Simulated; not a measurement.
Species: Md IV. Configuration: [Rn] 5f12. Method: scalar-relativistic Kohn-Sham, SCAN, spin-unpolarised, spherical densities, finite nucleus; meta-GGA in the generalised Kohn-Sham scheme; Fermi nuclear charge, rms radius 5.89 fm (estimated from 0.836 A^(1/3) + 0.57 fm); computed with a radial shooting solver on a logarithmic mesh with Libxc functionals.

X-ray form factor f0, the Fourier transform of the density (f0(0) = 98):

sin(theta)/lambda (1/angstrom),f0 (electrons)
0.05,97.134
0.1,94.670
0.15,90.967
0.2,86.490
0.25,81.691
0.3,76.923
0.4,68.259
0.5,61.103
0.6,55.249
0.8,46.235
1,39.597
1.25,33.333
1.5,28.324
2,20.624

Timing: the calculation behind this took 0.15 s on one thread (processor not recorded).
